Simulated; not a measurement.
**What each rung costs, and what it gives**

The pair of SiH3F (SMILES [SiH3]F, atoms 1–5) and CH3F (SMILES CF, atoms 6–10), both closed shells, in one local arrangement (a lower one may exist), relaxed at PBE0-D4/def2-TZVP:

```json
{"atom": "Si1", "x (Å)": "-0.1005", "y (Å)": "-0.0423", "z (Å)": "-1.9463"}
{"atom": "F2", "x (Å)": "-0.4879", "y (Å)": "1.1993", "z (Å)": "-1.0061"}
{"atom": "H3", "x (Å)": "-0.3398", "y (Å)": "0.3858", "z (Å)": "-3.3471"}
{"atom": "H4", "x (Å)": "-0.9716", "y (Å)": "-1.1895", "z (Å)": "-1.6094"}
{"atom": "H5", "x (Å)": "1.3299", "y (Å)": "-0.3648", "z (Å)": "-1.7502"}
{"atom": "C6", "x (Å)": "0.1003", "y (Å)": "0.0477", "z (Å)": "1.9785"}
{"atom": "F7", "x (Å)": "0.3791", "y (Å)": "-0.8814", "z (Å)": "0.9936"}
{"atom": "H8", "x (Å)": "1.0158", "y (Å)": "0.2506", "z (Å)": "2.5377"}
{"atom": "H9", "x (Å)": "-0.6606", "y (Å)": "-0.3651", "z (Å)": "2.6439"}
{"atom": "H10", "x (Å)": "-0.2646", "y (Å)": "0.9598", "z (Å)": "1.5052"}
```

Interaction energies are counterpoise-corrected; the time is that of the whole pair.

Computed with an electronic-structure code (basis: as named in each row); correlated methods freeze the cores. B3LYP uses VWN-RPA correlation. Extrapolation: Hartree–Fock as exp(−7.88 √X), correlation as X^−2.97.

Times are rough, for one single point on 4 threads of a shared host (Arm Neoverse V1).

The estimate by CCSD(T) at an estimated basis limit (MP2 extrapolated from triple and quadruple zeta, plus CCSD(T) − MP2 in triple zeta) is -2.63 kcal/mol.

```csv
method,basis,time (s),interaction energy (kcal/mol),method less estimate
HF,STO-3G,under 1,0.19,2.82
PBE-D4,STO-3G,under 1,-1.10,1.53
SPW92,def2-SVP,under 1,-3.52,-0.89
B3LYP-D4,6-31G,under 1,-3.37,-0.74
PBE-D4,def2-SVP,under 1,-2.43,0.20
PBE0-D4,def2-SVP,under 1,-2.55,0.08
PBE-D4,def2-TZVPPD,2,-2.50,0.13
revPBE-D4,def2-TZVPPD,2,-2.10,0.53
CCSD(T),def2-SVP,2,-1.42,1.21
BLYP-D4,def2-TZVPPD,2,-2.31,0.32
B3LYP-D4,def2-TZVPPD,3,-2.61,0.02
HSE06-D4,def2-TZVPPD,3,-2.51,0.12
wB97M-V,def2-SVP,3,-2.52,0.11
PBE0-D4,def2-TZVPPD,3,-2.54,0.09
r2SCAN-D4,def2-TZVPPD,4,-2.74,-0.11
B2PLYP,def2-TZVPPD,6,-1.66,0.97
wB97X-V,def2-TZVPPD,8,-2.72,-0.09
wB97M-V,def2-TZVPPD,8,-2.70,-0.07
B97M-V,def2-TZVPPD,9,-2.65,-0.02
MP2,def2-QZVPPD,20,-2.35,0.28
CCSD(T),def2-TZVPPD,170,-2.37,0.26
```

T1 diagnostic: at most 0.012.
